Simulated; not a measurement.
Reactions of `[BH2][AlH][OH]`.

Calculated with an electronic-structure code (gas phase, PBE0-D4/def2-TZVP geometries, no zero-point term in ΔE). CCSD(T)/CBS adds triple-zeta CCSD(T) − MP2 to the extrapolated MP2 energy (def2 sets, frozen cores). This one scheme is used for every species. Functionals use def2-TZVPP. For Br, Se outer-core shells are correlated without core-valence functions, which leaves a few kJ/mol of doubt a bond. Scalar relativity is left out up to krypton. Each species was taken in one conformer, which may not be the lowest. Close contacts that the SMILES don't draw, and that count in the energies: S···B 2.08 Å in `B[SiH2]SC#N`.

```json
{"reaction": "`[BH2][AlH][OH]` + `C=C(O)F` → `C=[C](F)[AlH][OH]` + `BO`", "CCSD/CBS(def2) (kcal/mol)": "-53.8", "ωB97M-V (kcal/mol)": "-53.8", "r2SCAN-D4 (kcal/mol)": "-52.4", "HF/CBS(def2) (kcal/mol)": "-51.7", "CCSD(T)/CBS(def2) (kcal/mol)": "-54.4"}
{"reaction": "`[BH2][AlH][OH]` + `Cl[SiH2][SeH]` → `B[Se][SiH2]Cl` + `[OH][AlH2]`", "CCSD/CBS(def2) (kcal/mol)": "-28.6", "ωB97M-V (kcal/mol)": "-29.5", "r2SCAN-D4 (kcal/mol)": "-30.4", "HF/CBS(def2) (kcal/mol)": "-26.1", "CCSD(T)/CBS(def2) (kcal/mol)": "-29.8"}
{"reaction": "`[BH2][AlH][OH]` + `BO` → `[BH2][AlH][BH]O` + H₂O", "CCSD/CBS(def2) (kcal/mol)": "42.7", "ωB97M-V (kcal/mol)": "43.3", "r2SCAN-D4 (kcal/mol)": "41.8", "HF/CBS(def2) (kcal/mol)": "47.0", "CCSD(T)/CBS(def2) (kcal/mol)": "42.2"}
{"reaction": "`[BH2][AlH][OH]` + `[F][Zn][Br]` → `[OH][AlH][Zn][F]` + `BBr`", "CCSD/CBS(def2) (kcal/mol)": "-5.7", "ωB97M-V (kcal/mol)": "-9.5", "r2SCAN-D4 (kcal/mol)": "-10.4", "HF/CBS(def2) (kcal/mol)": "0.6", "CCSD(T)/CBS(def2) (kcal/mol)": "-7.1"}
{"reaction": "`[BH2][AlH][OH]` + `C=CO[SiH2]F` → `C=[CH][AlH][OH]` + `BO[SiH2]F`", "CCSD/CBS(def2) (kcal/mol)": "-57.8", "ωB97M-V (kcal/mol)": "-57.8", "r2SCAN-D4 (kcal/mol)": "-56.7", "HF/CBS(def2) (kcal/mol)": "-58.2", "CCSD(T)/CBS(def2) (kcal/mol)": "-58.0"}
{"reaction": "`[BH2][AlH][OH]` + `B[SiH2]COC` → `CO[CH2][AlH][OH]` + `B[SiH2]B`", "CCSD/CBS(def2) (kcal/mol)": "-2.1", "ωB97M-V (kcal/mol)": "-3.4", "r2SCAN-D4 (kcal/mol)": "-5.7", "HF/CBS(def2) (kcal/mol)": "1.3", "CCSD(T)/CBS(def2) (kcal/mol)": "-3.0"}
{"reaction": "`[BH2][AlH][OH]` + `C[SiH2]SC#N` → `B[SiH2]SC#N` + `[CH3][AlH][OH]`", "CCSD/CBS(def2) (kcal/mol)": "-0.2", "ωB97M-V (kcal/mol)": "-4.0", "r2SCAN-D4 (kcal/mol)": "-6.9", "HF/CBS(def2) (kcal/mol)": "11.6", "CCSD(T)/CBS(def2) (kcal/mol)": "-2.7"}
{"reaction": "`[BH2][AlH][OH]` + `O[SiH2]F` → `BO[SiH2]F` + `[OH][AlH2]`", "CCSD/CBS(def2) (kcal/mol)": "-39.0", "ωB97M-V (kcal/mol)": "-40.4", "r2SCAN-D4 (kcal/mol)": "-39.7", "HF/CBS(def2) (kcal/mol)": "-42.0", "CCSD(T)/CBS(def2) (kcal/mol)": "-39.1"}
{"reaction": "`[BH2][AlH][OH]` + `C=C(F)O[SiH2]C` → `[BH2][AlH][O][SiH2]C` + `C=C(O)F`", "CCSD/CBS(def2) (kcal/mol)": "-5.0", "ωB97M-V (kcal/mol)": "-4.4", "r2SCAN-D4 (kcal/mol)": "-4.7", "HF/CBS(def2) (kcal/mol)": "-7.1", "CCSD(T)/CBS(def2) (kcal/mol)": "-4.6"}
{"reaction": "`[BH2][AlH][OH]` + fluoromethane → `[OH][AlH][CH2]F` + BH₃", "CCSD/CBS(def2) (kcal/mol)": "-0.7", "ωB97M-V (kcal/mol)": "-2.5", "r2SCAN-D4 (kcal/mol)": "-1.4", "HF/CBS(def2) (kcal/mol)": "-0.5", "CCSD(T)/CBS(def2) (kcal/mol)": "-0.9"}
```

Largest T1 diagnostic: 0.016, for `[OH][AlH][Zn][F]`.

Wall times of runs on species here (3 to 14 atoms): PBE0-D4/def2-TZVPP single point (27 runs), 0.2 to 12 s each on 2 to 4 threads, plus one NVIDIA H100 GPU for one of the runs; r2SCAN-D4/def2-TZVPP single point (27 runs), 0.45 to 15 s each on 2 to 4 threads, plus one NVIDIA H100 GPU for one of the runs; B97M-V/def2-TZVPP single point (21 runs), 0.55 to 24 s each on 2 to 4 threads; PBE0-D4/def2-TZVP relaxation (27 runs), 0.8 to 96 s each on 2 to 4 threads, plus one NVIDIA H100 GPU for one of the runs; CCSD(T)/def2-TZVPP single point (25 runs), 0.3 s to 4.7 min each on 2 to 4 threads, plus one NVIDIA H100 GPU for one of the runs; PBE0-D4/def2-TZVP vibrational analysis (21 runs), 0.8 s to 6.6 min each on 2 to 4 threads. They ran on various AMD EPYC, Arm Neoverse and Intel Xeon processors (where recorded). Some hosts and some GPUs were shared, so the times are rough. The program was a development build.
